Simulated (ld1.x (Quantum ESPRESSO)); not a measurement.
# PBE RRKJ dataset for Po, scalar-relativistic all-electron reference.

ld1.x (Quantum ESPRESSO) 7.5 input, shortened:

```
&input
   title='Po', zed=84., rel=1, dft='PBE', iswitch=3,
   config='[Xe] 4f14 5d10 6s2 6p2.5'
 /
 &inputp
   pseudotype=2, tm=.false., rho0=0.001, lloc=-2, rcloc=1.35,
   nlcc=.true., rcore=1.15
 /
3
6S  1  0   2.00   0.00  1.55  1.55  0.0
6P  2  1   2.50   0.00  1.80  1.80  0.0
5D  3  2  10.00   0.00  1.85  1.85  0.0
 &test
   configts(1)='5d10 6s2 6p2.5'
 /
```

All-electron outer shells of the reference configuration (PBE, scalar-relativistic, ld1.x):

```tsv
shell	level (eV)	outermost node (bohr)	outermost maximum (bohr)
5p	-119.52	0.47	0.83
5d	-46.49	0.50	0.99
6s	-29.38	0.96	1.77
6p	-16.97	1.10	2.21
5f	-2.64	0.56	5.72
```

(1) Is a potential produced?

## Answers

(1) No. ld1.x (Quantum ESPRESSO) 7.5 stopped with "compute_chi: n is too large": near the origin the numerical χ = (ε − T − V_loc)φ did not join its small-r series within 0.05 bohr.

Time and hardware: the run behind this lasted 0.14 s of wall time on one thread (processor not recorded).
